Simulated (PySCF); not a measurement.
PtCpI(PH3), C5H8IPPt (singlet state).
SMILES: `[PH3]->[Pt+]1234([I])<-[cH]5[cH]->1[cH]->2[cH-]->3[cH]->45`

Jobs on this species (16 atoms, 184 electrons) with PySCF (density fitting). Hardware of each: one thread of an Intel Xeon at 2.50 GHz, no GPU, shared host. The host was shared with other jobs, so the times are rough. Peak memory is the resident size of the whole Python process, interpreter and libraries included.

```
                              level and settings                                                                                                              work  basis functions  SCF cycles  wall time  peak memory
                                 B3LYP/def2-SVPD  10 singlets by full TDDFT, 4 Tamm–Dancoff triplets, polarisability, ΔSCF ions, density and orbital grids written              258           ?          ?            ?
B3LYP/pcSseg-1 (def2-TZVP on I, def2-TZVP on Pt)                                                                                shieldings, ring-centre shieldings              239           ?          ?            ?
              PBE0-D3(BJ)/def2-SVP, grid level 1                                                      geometry optimisation from a GFN2-xTB start shaken at random              186          89     14 min     0.88 GiB
 PBE0/pcSseg-1 (def2-TZVP on I, def2-TZVP on Pt)                shieldings, ring-centre shieldings, charges and field gradients, density and orbital grids written              239          18    4.0 min      1.3 GiB
```

Task: Fill in the missing figures.

Result: 
- B3LYP/def2-SVPD; 10 singlets by full TDDFT, 4 Tamm–Dancoff triplets, polarisability, ΔSCF ions, density and orbital grids written: 23 min, 1.4 GiB, 18 SCF cycles
- B3LYP/pcSseg-1 (def2-TZVP on I, def2-TZVP on Pt); shieldings, ring-centre shieldings: 3.0 min, 1.3 GiB, 19 SCF cycles

Task: What do all jobs in the table cost together?

Result: About 44 min; the longest takes about 52 % of that, and about 7.7 times as long as the shortest.
